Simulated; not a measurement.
Isolated molecules relaxed with PBE0-D4/def2-TZVP; ΔE leaves out vibrations. CBS: MP2 limit from def2 TZ/QZ plus the TZ coupled-cluster correction, frozen cores. DFT in def2-TZVPP. B3LYP here is the variant with VWN-RPA as its local correlation; programs differ in this. Scalar relativity is left out up to krypton. One conformer a species, not always the lowest.

`[BH2][Zn][F]` + `NBC1N[SiH2]1` → `[BH2][Zn][NH2]` + `FBC1N[SiH2]1`  (redistribution)

```json
{"level": "PBE-D4", "ΔE (eV)": "0.55"}
{"level": "B3LYP-D4", "ΔE (eV)": "0.58"}
{"level": "ωB97X-V", "ΔE (eV)": "0.58"}
{"level": "PBE0", "ΔE (eV)": "0.56"}
{"level": "MP2/def2-TZVPP", "ΔE (eV)": "0.50"}
{"level": "CCSD(T)/def2-TZVPP", "ΔE (eV)": "0.52"}
{"level": "MP2/def2-QZVPP", "ΔE (eV)": "0.54"}
{"level": "SCS-MP2/def2-QZVPP", "ΔE (eV)": "0.57"}
```

(1) What does CCSD(T)/CBS give? (Estimate.)

Largest T1 diagnostic among the species: 0.016.

Results:

(1) The calculation gave: +0.57 eV. The listed levels differ from it by -0.02, 0.01, 0.01, -0.01, -0.07, -0.05, -0.03, 0.00 eV.

In def2-TZVPP, CCSD(T) changes the Hartree–Fock value by −0.08 eV (the triples alone add −0.01 eV) and MP2 changes it by −0.10 eV.

CCSD(T)/CBS has its own doubt, a few kJ/mol, so smaller differences from it don't rank the levels.

Wall times of runs on species here (5 to 12 atoms): PBE-D4/def2-TZVPP single point (4 runs), 1.5 to 2.6 s each on 2 to 4 threads; CCSD(T)/def2-TZVPP single point (2 runs), 1.7 to 2.2 min each on 4 threads. They ran on Arm Neoverse V1 or Arm Neoverse V2. The hosts were shared, and the program was a development build.
